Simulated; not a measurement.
Spin polarisation of the 5p5 shell in I. Start: [Kr] 4d10 5s2 5p(up 2.5, down 2.5); electrons of 5p are moved from spin down to spin up, other shells keep equal spins. All-electron calculation, scalar-relativistic Kohn-Sham, PBE, spin-polarised, spherical densities, point nucleus. Program: a radial shooting solver on a logarithmic mesh with Libxc functionals. Estimate the energy gained and the exchange splitting at a moment of 1 Bohr magnetons.

Answer. At moment 1 the spin-polarisation energy is -0.156 eV and the 5p exchange splitting 0.625 eV, that is 0.625 eV per Bohr magneton; E = -I m^2/4 would give I = 0.624 eV.

Timing: of two timed runs behind this, the shorter took 0.24 s of wall time and the longer 0.27 s, on one thread (processor not recorded).
